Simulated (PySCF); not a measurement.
Z-matrix (Å, degrees):
```
Hf
N 1 2.0223
C 2 1.4435 1 134.33
H 3 1.1014 2 110.50 1 -0.80
H 3 1.1089 4 107.93 2 -122.45
H 3 1.1090 4 107.69 5 -115.28
C 2 1.4518 3 113.71 4 -179.27
H 7 1.1080 2 112.11 3 59.98
H 7 1.1082 8 108.00 2 124.20
H 7 1.1095 8 107.01 9 114.22
N 1 2.0274 2 108.03 3 7.36
C 11 1.4459 1 127.41 2 110.47
H 12 1.1044 11 110.64 1 0.96
H 12 1.1086 13 107.33 11 -122.47
H 12 1.1090 13 107.45 14 -115.18
C 11 1.4481 12 114.39 13 178.60
H 16 1.1071 11 110.49 12 -179.31
H 16 1.1083 17 106.75 11 122.28
H 16 1.1096 17 107.52 18 115.19
H 1 1.8747 2 102.93 3 -107.79
H 1 1.8838 20 112.03 17 -160.79
```
Charge 0, multiplicity 1.

### Question
Give the dipole moment, HOMO and LUMO at the level TPSSh-D3(BJ)/def2-TZVP // r2SCAN-D4/def2-SVP (PySCF).

### Answer

| Property | Value |
|---|---|
| dipole moment | 2.53 D |
| HOMO | -5.91 eV |
| LUMO | -1.02 eV |
